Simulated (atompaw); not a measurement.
# Scattering properties, PAW (atompaw) potential for Ac

Ac, PAW, made with atompaw 4.2.0.5 (LDA (PW92), scalar-relativistic). Core [Xe] 4f14 5d10 6s2, reference 6p6 6d1 7s2 7p0. Waves: 7s (bound): rc 3.00 bohr; 7s channel at 1.5 Ry: rc 3.00 bohr; 6p (bound): rc 2.35 bohr; 7p (bound, empty): rc 2.90 bohr; 6d (bound): rc 3.00 bohr; 6d channel at 1 Ry: rc 3.00 bohr; 5f channel at 0.15 Ry: rc 3.00 bohr; 5f channel at 1.4 Ry: rc 3.00 bohr. Local part: bessel scheme, radius 2.05 bohr. Core correction: smooth core density matched at 2.65 bohr. Augmentation charge: gaussian compensation charge, radius 2.40 bohr; PAW radius 3.00 bohr; waves and projectors: custom rrkj gramschmidtortho.

The phase is arctan(r·u′/u) with u = r·R(r), unwrapped; energies in Ry, scanned from -3 to 5 Ry. A pole is an energy at which the radial function vanishes at the test radius. The pseudo phase is shifted by a multiple of π to meet the all-electron one at the reference energy, and phase errors are pseudo minus all-electron; the curves can meet again beyond the range given. Levels narrower than the energy grid can be missing from the lists of poles.

Problem. For each channel, where are the poles, and over which energies does the pseudopotential scatter like the atom?

Solution.

```
channel  radius (bohr)  reference energy (Ry)  poles, all-electron  poles, pseudo  unbroken range about the reference energy with phases within 0.05 rad  phase error 1 Ry above the reference energy (rad)
      s           3.01                  -0.30          -2.89, 3.02           2.79                                                            -2.4 to 3.2                                             -0.005
      p           3.01                  -0.09          -1.12, 4.81    -1.12, 3.53                                                              below 1.2                                             -0.012
      d           3.01                  -0.17                 1.14           1.14                                                              below 3.2                                             -0.000
      f           3.01                   0.15           0.24, 4.31           0.24                                                             0.0 to 1.8                                             +0.002
```

Note: ghost state, extra bound levels that the all-electron valence spectrum of the same l lacks: s at -149.6 eV. A true bound ghost makes a file unfit for plane-wave use.

Phases in the s channel:

```csv
E (Ry),all-electron,pseudo
-3.00,-1.350,-1.761
-2.76,-1.658,-1.771
-2.52,-1.723,-1.783
-2.28,-1.759,-1.796
-2.04,-1.787,-1.813
-1.80,-1.815,-1.832
-1.56,-1.845,-1.857
-1.32,-1.880,-1.888
-1.08,-1.923,-1.929
-0.84,-1.982,-1.985
-0.60,-2.066,-2.067
-0.36,-2.196,-2.196
-0.12,-2.418,-2.418
0.12,-2.820,-2.825
0.36,-3.415,-3.425
0.60,-3.915,-3.922
0.84,-4.201,-4.205
1.08,-4.363,-4.364
1.32,-4.462,-4.463
1.56,-4.530,-4.530
1.80,-4.578,-4.579
2.04,-4.616,-4.618
2.28,-4.646,-4.650
2.52,-4.670,-4.680
2.76,-4.692,-4.709
3.00,-4.711,-4.740
3.24,-4.728,-4.780
3.48,-4.745,-4.842
3.72,-4.761,-4.979
3.96,-4.777,-5.662
4.20,-4.794,-7.351
4.44,-4.812,-7.624
4.68,-4.831,-7.709
4.92,-4.853,-7.753
```

The atompaw run behind this took 12 s (wall time) on one thread (processor not recorded).
